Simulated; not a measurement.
Calibrating B3LYP-D4/def2-TZVPP on molecular compounds of Al

The atomisation energy (no zero-point term) in kJ/mol of 7 molecular compounds of Al: x at B3LYP-D4/def2-TZVPP, y at CCSD(T)/CBS estimate. Shapes, held fixed at every level: PBE0-D4/def2-TZVP. Flexible molecules stand in one conformer, not always the lowest. Programs: an electronic-structure code.

| molecule | x (kJ/mol) | y (kJ/mol) |
| --- | --- | --- |
| AlH2(SH) | 1300 | 1314 |
| AlHF2 (SMILES [F][AlH][F]) | 1476 | ? |
| Al(OH)2(SH) | 2533 | 2581 |
| C2H5AlCl2 (ethylaluminum dichloride) | 3648 | 3676 |
| CH7AlOSi (SMILES [CH3][AlH][O][SiH3]) | 3789 | 3809 |
| C3H10AlN (SMILES C[CH](C)[AlH][NH2]) | 5489 | 5482 |
| C3H9AlO3 (SMILES C[O][Al]([O]C)[O]C) | 6298 | 6317 |

Task: Fit y = c + s·x to the known rows and predict y for AlHF2.

Result: 
1. Means of the 6 rows: x = 3842.83, y = 3863.2.
2. Σ(Δx)² = 16960231, Σ(Δx·Δy) = 16890352, so the slope is 16890352/16960231 = 0.99588.
3. Intercept: 3863.2 − (0.99588) × 3842.83 = 36.2. The largest residual of the fit is 22.
4. AlHF2: 36.2 + 0.99588 × 1476 = 1506 kJ/mol.

CCSD(T)/CBS estimate gives 1512 kJ/mol, so the prediction is off by -6 kJ/mol, within the largest residual. Uncorrected, B3LYP-D4/def2-TZVPP misses it by -36 kJ/mol, and the other rows by 23 on average. The line removes about 80 % of this miss. Left out in turn, the other rows are missed by 21 kJ/mol on average, hardly better than no correction. The CBS estimate extrapolates MP2 from def2-TZVPP and def2-QZVPP and adds CCSD(T) − MP2 in the triple-zeta set, cores frozen.

Run times: 7 of the runs behind this (B3LYP-D4/def2-TZVPP single point; inputs of 4 to 16 atoms) took 2 to 11 s of wall time each (median 7 s), on 2 to 4 threads of AMD EPYC 7R13 or Intel Xeon Platinum 8259CL (where recorded), plus one NVIDIA H100 GPU for 2 of the runs. Some hosts and some GPUs were shared, so the times are rough. The program was a development build.
